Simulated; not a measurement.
Neutral chlorine, configuration [Ne] 3s2 3p5. All-electron calculation, scalar-relativistic Kohn-Sham, PBEsol, spin-unpolarised, spherical densities, finite nucleus; Fermi nuclear charge, rms radius 3.3654 fm. Program: a radial shooting solver on a logarithmic mesh with Libxc functionals.

Normalised radial functions P(r) = r R(r), r in bohr:

r             1s      2p       3p
0.008826  1.0530  0.0117   0.0033
0.01131   1.2912  0.0186   0.0053
0.01449   1.5647  0.0296   0.0084
0.01843   1.8576  0.0462   0.0131
0.02361   2.1765  0.0723   0.0204
0.03002   2.4789  0.1105   0.0312
0.03846   2.7505  0.1688   0.0477
0.0489    2.9301  0.2501   0.0705
0.06266   2.9785  0.3672   0.1033
0.07966   2.8500  0.5181   0.1451
0.1021    2.5178  0.7143   0.1987
0.1298    2.0295  0.9353   0.2570
0.1663    1.4337  1.1732   0.3150
0.2114    0.8802  1.3744   0.3541
0.2709    0.4362  1.4990   0.3548
0.3471    0.1677  1.4879   0.2913
0.4413    0.0490  1.3265   0.1536
0.5655    0.0092  1.0301  -0.0635
0.7189    0.0011  0.6890  -0.3159
0.9212    0.0001  0.3739  -0.5643
1.171     0.0000  0.1645  -0.7295
1.501     0.0000  0.0523  -0.7725
1.908     0.0000  0.0121  -0.6895
2.445     0.0000  0.0017  -0.5200
3.108     0.0000  0.0001  -0.3357
3.983     0.0000  0.0000  -0.1776
5.063     0.0000  0.0000  -0.0783
6.488     0.0000  0.0000  -0.0257

1s: eigenvalue -2746.8 eV, 0 radial nodes, <r> = 0.0911 bohr, 90 % of the charge inside 0.163 bohr. 2p: eigenvalue -191.42 eV, 0 radial nodes, <r> = 0.407 bohr, 90 % of the charge inside 0.676 bohr. 3p: eigenvalue -8.562 eV, 1 radial node at r = 0.530 bohr, <r> = 1.84 bohr, 90 % of the charge inside 2.93 bohr.

Cost: the calculation behind this took 0.08 s of wall time on one thread (processor not recorded).
